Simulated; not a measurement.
Computed order of ionisation of curium. At each step one electron was removed from each of the four highest sub-shells of the ion before, moves of one valence electron (up to charge 6) and the configuration listed by NIST were tried, and the lowest configuration was kept. Method: Dirac Kohn-Sham, BLYP, spin-unpolarised, spherical densities, finite nucleus; Fermi nuclear charge, rms radius of each element as measured or else 0.836 A^(1/3) + 0.57 fm; computed with a radial shooting solver on a logarithmic mesh with Libxc functionals. Sub-shells are occupied by j as written (lower j first in brackets).

species	lowest configuration found	NIST configuration	margin to the next tried (eV)	IE (eV)	NIST IE (eV)	kind
Cm	[Rn] 5f(5/2: 6, 7/2: 2) 7s2	[Rn] 5f(5/2: 6, 7/2: 1) 6d(3/2: 1, 5/2: 0) 7s2 lies 1.936 eV higher	1.936	6.423	5.992	exp.
Cm+	[Rn] 5f(5/2: 6, 7/2: 2) 7s1	[Rn] 5f(5/2: 6, 7/2: 1) 7s2 lies 0.918 eV higher	0.918	12.113	12.4	semi-emp.
Cm2+	[Rn] 5f(5/2: 6, 7/2: 2)	same	2.313	22.349	20.1	semi-emp.
Cm3+	[Rn] 5f(5/2: 6, 7/2: 1)	same	1.413	36.806	37.7	semi-emp.
Cm4+	[Rn] 5f(5/2: 6, 7/2: 0)	same	1.520	54.337	51	theory
Cm5+	[Rn] 5f(5/2: 5, 7/2: 0)	same	11.717	71.671	69	theory
Cm6+	[Rn] 5f(5/2: 4, 7/2: 0)	same	8.875	90.072	97	theory
Cm7+	[Rn] 5f(5/2: 3, 7/2: 0)	differs (not computed)	5.705	109.44	112	theory
Cm8+	[Rn] 5f(5/2: 2, 7/2: 0)	differs (not computed)	2.241	128.20	128	theory
Cm9+	[Hg] 5f(5/2: 2, 7/2: 0) 6p(1/2: 2, 3/2: 3)	differs (not computed)	1.487	143.34	144	theory
Cm10+	[Hg] 5f(5/2: 2, 7/2: 0) 6p(1/2: 2, 3/2: 2)	differs (not computed)	3.456	158.78	167	theory
Cm11+	[Hg] 5f(5/2: 2, 7/2: 0) 6p(1/2: 2, 3/2: 1)	differs (not computed)	5.544	174.51	190	theory
Cm12+	[Hg] 5f(5/2: 2, 7/2: 0) 6p(1/2: 2, 3/2: 0)	same	7.748	200.58	213	theory
Cm13+	[Hg] 5f(5/2: 1, 7/2: 0) 6p(1/2: 2, 3/2: 0)	same	10.610	223.77	235	theory

Reference values: NIST Atomic Spectra Database (exp. = measured, semi-emp. = semi-empirical, theory = theoretical value adopted there). Spin polarisation and multiplet splitting are left out, so open shells lie too high by an amount that depends on their filling.

Beside tabulated values, note that spin-unpolarised runs miss the spin-polarisation part of the exchange energy of open shells.

Run times: 15 timed runs behind this needed 0.21 to 0.27 s of wall time each (median 0.24 s), on one thread (processor not recorded).
